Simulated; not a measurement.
Charge is removed step by step from the 3s down level of Cl, starting from [Ne] 3s(up 1, down 1) 3p5. All-electron calculation, non-relativistic Kohn-Sham, BLYP, spin-polarised, spherical densities, point nucleus; open shells are filled with parallel spins first. Program: a radial shooting solver on a logarithmic mesh with Libxc functionals. At the starting occupation the eigenvalue is -19.860 eV. Estimate the energy to remove one whole electron from this level, the eigenvalue at the end, and how far E(n) bends from a straight line.

Answer. Delta-SCF 25.327 eV; final eigenvalue -31.018 eV; the deviation from the straight line is -1.397 eV at 0.5 electron removed, the largest on the grid computed. Slater's transition state (half an electron removed) gives 25.272 eV. Integrating minus the eigenvalue over the occupation (Janak's theorem) gives 25.327 eV. The mean slope of the eigenvalue, de/dn, is 11.2 eV per electron.

Run times: 9 timed runs behind this took 0.11 to 0.13 s of wall time each (median 0.12 s), on one thread (processor not recorded).
